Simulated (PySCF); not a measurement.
## CH7Ga2NO4

CH7Ga2NO4 is a molecule, neutral, singlet. The structure, one conformer, was relaxed in the gas phase by PBE0-D3(BJ)/def2-SVP. No frequency run checks that it is a minimum.

SMILES: C[NH][Ga]([OH])[O][Ga]([OH])[OH]

Coordinates in Å:
```
O1     -1.069    0.946    1.906
Ga2     0.525    0.173    2.064
O3      1.287    0.147    3.668
O4      1.313   -0.538    0.661
Ga5     0.915   -0.761   -1.066
O6      2.111   -1.690   -2.003
N7     -0.539   -0.147   -1.928
C8     -1.655    0.624   -1.435
H9     -1.404    1.310    2.732
H10     2.151   -0.279    3.669
H11     2.858   -1.976   -1.467
H12    -0.587   -0.361   -2.917
H13    -2.620    0.105   -1.585
H14    -1.561    0.812   -0.356
H15    -1.736    1.610   -1.930
```

Shieldings: GIAO PBE0/pcSseg-1. Shifts are against computed references at the same level: C TMS (σ 184.4 ppm), H TMS (σ 31.27 ppm). Core levels by delta-SCF with SCAN, pcX-2 on the ionised atom and pcseg-1 elsewhere, spin-free X2C; from the vacuum level, for chosen atoms.

(1) Give the NMR and core-level values of the distinct atoms.

(2) Which of O1, O3, O4, O6 holds its core electrons tightest, and by how much against the loosest?

(3) By CAM-B3LYP/def2-SVPD (TDDFT singlets, Tamm-Dancoff triplets, ionisation by delta-SCF), where does absorption start, and what does vertical ionisation take?

## Answers

(1) 
| atoms | bonded to | σ (ppm) | δ (ppm) | core level (eV) |
| --- | --- | --- | --- | --- |
| O1 | 1 Ga + 1 H | 304.4 | - | 1s 538.13 |
| Ga2 | 3 O | 1487.9 | - | - |
| O3 | 1 Ga + 1 H | 305.5 | - | 1s 538.08 |
| O4 | 2 Ga | 291.6 | - | 1s 536.92 |
| Ga5 | 1 N + 2 O | 1451.2 | - | - |
| O6 | 1 Ga + 1 H | 310.7 | - | 1s 537.60 |
| N7 | 1 C + 1 Ga + 1 H | 237.7 | - | 1s 404.23 |
| C8 | 1 N + 3 H | 151.3 | 33.1 | - |
| H9 | 1 O | 29.68 | 1.59 | - |
| H10 | 1 O | 29.76 | 1.50 | - |
| H11 | 1 O | 30.35 | 0.91 | - |
| H12 | 1 N | 30.58 | 0.68 | - |
| H13 H14 H15 | 1 C | 28.08 | 3.19 | - |

Values are those of this one static structure, with the three H of a rotating XH3 group averaged; atoms that internal rotation interchanges would show their mean in an NMR spectrum.

(2) O1 (bonded to 1 Ga + 1 H), by 1.21 eV over O4 (bonded to 2 Ga).

(3) The lowest singlet lies at 4.81 eV (f 0.005), the lowest triplet at 4.52 eV; vertical ionisation takes 8.95 eV.

Shieldings and excitations lack spin-orbit coupling, which matters at and next to atoms heavier than Zn.

Run times: 3 timed runs behind this (inputs of 15 atoms) took 75 s to 5.9 min of wall time each, on one thread of Intel Xeon Platinum 8259CL. Among them: PBE0/pcSseg-1 NMR shielding, 75 s; TDDFT CAM-B3LYP/def2-SVPD, 5.9 min. This isn't a like-for-like benchmark. The hosts were shared, so the times are rough.
